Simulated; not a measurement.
Values are calculated unless marked as measured or tabulated.
Fm I, 100 electrons, occupied as [Rn] 5f12 7s2. Code: a radial shooting solver on a logarithmic mesh with Libxc functionals. Model: scalar-relativistic Kohn-Sham, PBE, spin-unpolarised, spherical densities, finite nucleus; Fermi nuclear charge, rms radius 5.89 fm (estimated from 0.836 A^(1/3) + 0.57 fm); hard spherical wall at 15 bohr.

Unscreened Slater integrals over Kohn-Sham orbitals (cm^-1). Empty in this configuration: 7p.

integral    value
F0(7s,7s)   51444
F0(7s,5f)   66066
G3(7s,5f)  3168.8
F0(7s,6p)   64302
G1(7s,6p)  6050.0
F0(7s,6s)   65635
G0(7s,6s)  2026.9
F0(7s,7p)   38272
G1(7s,7p)   18570
F0(5f,5f)  180090
F2(5f,5f)   87774
F4(5f,5f)   56925
F6(5f,5f)   41680
F0(5f,6p)  139750
F2(5f,6p)   59881
G2(5f,6p)   38932
G4(5f,6p)   28491
F0(5f,6s)  165290
G3(5f,6s)   50575
F0(5f,7p)   42429
F2(5f,7p)  4405.4
G2(5f,7p)  1040.9
G4(5f,7p)  899.17
F0(6p,6p)  122900
F2(6p,6p)   66725
F0(6p,6s)  136330
G1(6p,6s)   81951
F0(6p,7p)   41847
F2(6p,7p)  6696.0
G0(6p,7p)  1024.0
G2(6p,7p)  1355.8
F0(6s,6s)  157490
F0(6s,7p)   42290
G1(6s,7p)  1806.5
F0(7p,7p)   32522
F2(7p,7p)   17388

Derived for the open shells (J is the average intra-shell exchange parameter used in DFT+U). 5f: F4/F2 = 0.649, F6/F2 = 0.475, J = (286 F2 + 195 F4 + 250 F6)/6435 = 7245 cm^-1.

The calculation behind this took 0.26 s on one thread (processor not recorded).
